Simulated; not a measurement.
Reaction (redistribution): `FC#C[TeH]` + `O=C[BH][GeH3]` → `O=CB[TeH]` + `FC#[C][GeH3]`

Isolated molecules relaxed with PBE0-D4/def2-TZVP; ΔE leaves out vibrations. CCSD(T)/CBS is the MP2 limit (def2-TZVPP, def2-QZVPP) plus CCSD(T) − MP2 in def2-TZVPP, frozen cores. Functionals use def2-TZVPP. B3LYP here is the variant with VWN-RPA as its local correlation; programs differ in this. Elements past krypton have def2 core potentials. For Ge, Te outer-core shells are correlated without core-valence functions, which leaves a few kJ/mol of doubt a bond. Scalar relativity is left out up to krypton. One conformer a species, not always the lowest.

```tsv
level	ΔE (kJ/mol)
B3LYP-D4	-127.1
B3LYP	-126.6
BHLYP	-136.1
CCSD/CBS(def2)	-134.1
```

Task: What does CCSD(T)/CBS give? (Best estimate.)

Result: the program gave: -132.6 kJ/mol. The listed levels differ from it by 5.5, 6.0, -3.5, -1.5 kJ/mol.

Largest T1 diagnostic among the species: 0.018.

Leaving LDA and LC-ωPBE aside and taking each functional with its dispersion term where it has one, the values, not all of them listed here, spread over 18.0 kJ/mol, from BHLYP-D4 to PBE-D4. In def2-TZVPP, CCSD(T) changes the Hartree–Fock value by +12.3 kJ/mol (the triples alone add +1.6 kJ/mol) and MP2 changes it by +6.9 kJ/mol.

CCSD(T)/CBS has its own doubt, a few kJ/mol and more with outer-core shells, so smaller differences from it don't rank the levels.

Wall times of runs on species here (5 to 9 atoms): PBE-D4/def2-TZVPP single point (4 runs), 1.4 to 4.7 s each; BHLYP-D4/def2-TZVPP single point (4 runs), 1.6 to 7.5 s each; MP2/def2-QZVPP single point (4 runs), 10 to 33 s each; PBE0-D4/def2-TZVP vibrational analysis (4 runs), 54 s to 3 min each. They ran on 2 threads of various Arm Neoverse and Intel Xeon processors. The hosts were shared, and the program was a development build.
